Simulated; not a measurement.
Task: The mean radii <r> (bohr) of the occupied orbitals of an atom or ion are listed with their occupations. Method: scalar-relativistic Kohn-Sham, exchange-only LDA, spin-polarised, spherical densities, point nucleus; computed with a radial shooting solver on a logarithmic mesh with Libxc functionals.

| orbital | occ. | <r> |
|---|---|---|
| 1s | 2 | 0.01342 |
| 2s | 2 | 0.05637 |
| 2p | 6 | 0.05270 |
| 3s | 2 | 0.1455 |
| 3p | 6 | 0.1500 |
| 3d | 10 | 0.1365 |
| 4s | 2 | 0.3146 |
| 4p | 6 | 0.3394 |
| 4d | 10 | 0.3517 |
| 4f | 14 | 0.3464 |
| 5s | 2 | 0.6471 |
| 5p | 6 | 0.7242 |
| 5d | 10 | 0.8276 |
| 6s | 2 | 1.259 |

Name the element and its charge. Open shells, if any, are filled with parallel spins first.

Result: Z = 93, neptunium, charge +13: Np13+ in [Hg]. The 1s radius gives Z: for a bare nucleus <r> = (2 gamma + 1)/(2Z) with gamma = sqrt(1 - (Z/c)^2), 0.01327 bohr for Z = 93, and screening makes it slightly larger (0.01342 here). The occupations add up to 80, and the charge is Z minus that.

Time and hardware: the calculation behind this took 0.33 s of wall time on one thread (processor not recorded).
